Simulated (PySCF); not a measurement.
A computed series [M(H2O)2]3+

Computed with PySCF 2.14.0, PBE0, def2-SVP on the ligands, density fitting, scalar-relativistic core potentials, no spin-orbit coupling, vacuum. Each member is relaxed from one template within its symmetry. Distances are means of the shortest metal–ligand contacts, charges and spins Mulliken's; removal energies are rigid, with the ligand's formal charge and no counterpoise, so too large; for an anion taken off a cation in vacuum most of it is the attraction of opposite charges, and multiply charged cations can part far more cheaply with an electron moved from ligand to metal. lcecp potentials hold a fixed number of 4f electrons in the core, out of states, spins and gaps.

```
metal             basis on the metal                  state  point group  M–H2O (Å)  charge on M (e)  spin on M (e)  removal of one H2O (eV)  strongest infrared band, degenerate modes summed (cm⁻¹)  unstable modes (below −25 cm⁻¹)
   Pm         lcecp-1-SVP with ECP50  singlet + 4f4 in core           C1      2.284             2.26              –                     4.15                                                     3507                                0
   Cm  Stuttgart RSC 1997 with ECP60                  octet    nearly C2      2.263             2.23           7.01                     4.32                                                        –                                1
```

Problem. Order these by the M–H2O distance, lowest first.
A. Yb, lcecp-1-SVP with ECP59
B. Ce, lcecp-1-SVP with ECP47
C. Gd, lcecp-1-SVP with ECP53
D. Y, def2-SVP with ECP28
E. Ho, lcecp-1-SVP with ECP56

Solution. A (2.157), D (2.178), E (2.195), C (2.239), B (2.342).

Problem. What else do they give?

Solution. 
| metal | basis on the metal | state | point group | M–H2O (Å) | charge on M (e) | spin on M (e) | removal of one H2O (eV) | strongest infrared band, degenerate modes summed (cm⁻¹) | unstable modes (below −25 cm⁻¹) |
| --- | --- | --- | --- | --- | --- | --- | --- | --- | --- |
| Y | def2-SVP with ECP28 | singlet | C1 | 2.178 | 2.13 | 0.00 | 4.60 | 3469 | 0 |
| Ce | lcecp-1-SVP with ECP47 | singlet + 4f1 in core | C2 | 2.342 | 2.31 | – | 3.94 | 3527 | 0 |
| Gd | lcecp-1-SVP with ECP53 | singlet + 4f7 in core | C1 | 2.239 | 2.24 | – | 4.33 | 3488 | 0 |
| Ho | lcecp-1-SVP with ECP56 | singlet + 4f10 in core | nearly Cs | 2.195 | 2.21 | – | 4.51 | 3477 | 0 (lowest -14 cm⁻¹, within noise) |
| Yb | lcecp-1-SVP with ECP59 | singlet + 4f13 in core | C1 | 2.157 | 2.19 | – | 4.67 | 3465 | 0 (lowest -7 cm⁻¹, within noise) |

From Ce to Yb the M–H2O distance shrinks by 0.19 Å, the lanthanide contraction, and the energy to remove one H2O rises by 0.74 eV.

Members with unstable modes aren't minima as they stand: saddle points kept by symmetry or, where the modes are soft, flat surfaces and noise. Moved off a saddle point of the template and relaxed again: Y, Ce, Pm, Gd, Ho, Yb, Cm. One start shape was tried for each, so a minimum needn't be the lowest isomer. Open shells may have lower solutions than those found.

Cost: 28 timed runs behind this (inputs of 7 atoms) took 0.4 s to 4 min of wall time each (median 41 s), on 2 to 4 threads of various Arm Neoverse and Intel Xeon processors. The hosts were shared, so the times are rough.
